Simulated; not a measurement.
Results of a calculation; reference values are marked as such.
Q: Bk LXXXI, configuration [Ne] 3s2 3p5. Level of theory: Dirac Kohn-Sham, LDA (Slater exchange, Perdew-Zunger correlation), spin-unpolarised, spherical densities, point nucleus; open shells are shared between the two j in proportion to 2j + 1 (a radial shooting solver on a logarithmic mesh with Libxc functionals). Some entries of the table are withheld. Estimate them.

orbital,occ.,eigenvalue (eV),<1/r> (bohr^-1),<r> (bohr)
1s1/2,2,-139388.2,136.1,0.01257
2s1/2,2,-32375.04,35.08,(1)
2p1/2,2,(2),34.86,0.04142
2p3/2,4,(3),24.46,0.05208
3s1/2,2,-12790.96,13.54,0.1281
3p1/2,1.66667,-12500.73,13.41,0.1190
3p3/2,3.33333,-11130.69,10.54,0.1353
3d3/2,0,(4),10.39,0.1148
3d5/2,0,(5),9.845,0.1196
4s1/2,0,-6712.745,6.912,0.2428
4p1/2,0,-6588.495,(6),0.2352
4p3/2,0,-6049.770,(7),0.2574
4f5/2,0,-5666.984,(8),0.2123
4f7/2,0,-5619.198,(9),0.2153

A: 
(1) 2s1/2 <r> (bohr): 0.05155
(2) 2p1/2 eigenvalue (eV): -31590.90
(3) 2p3/2 eigenvalue (eV): -26508.64
(4) 3d3/2 eigenvalue (eV): -10781.18
(5) 3d5/2 eigenvalue (eV): -10492.69
(6) 4p1/2 <1/r> (bohr^-1): 6.850
(7) 4p3/2 <1/r> (bohr^-1): 5.731
(8) 4f5/2 <1/r> (bohr^-1): 5.339
(9) 4f7/2 <1/r> (bohr^-1): 5.249

Time and hardware: the calculation behind this took 0.08 s of wall time on one thread (processor not recorded).
